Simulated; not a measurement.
The gradient vanishes at this geometry of [BeH2]+ (point group D∞h).

```xyz
3

Be     0.0000     0.0000     0.0000
H      0.6214    -0.8246     1.0738
H     -0.6214     0.8246    -1.0738
```
Charge +1, spin multiplicity 2.

Task: Is this stationary point a minimum or a saddle point for Hartree-Fock/def2-TZVP, unrestricted as run? Give the evidence from the Hessian.

Result: Saddle of order 3, 3205i, 190i, 190i cm⁻¹. Modes (cm⁻¹): 3205i, 190i, 190i, 1519. The lowest imaginary mode moves mainly H2, H3. Stepping along it and relaxing lowers the energy by 6.18 kcal/mol: one Be–H bond shortens and the other stretches to a loose contact, BeH⁺···H (that point against this one: Be–H 1.31/1.80 against 1.49 Å, perhaps another electronic state), and the point group is then C∞v (minimum). At the final point <S²> = 0.75. At the first point: <S²> is 0.86 against 0.75 for a pure state. At the first point: An imaginary wavenumber of thousands of cm⁻¹ is too large for a motion of nuclei on one smooth surface; it usually comes from a determinant near an instability or a crossing of states.
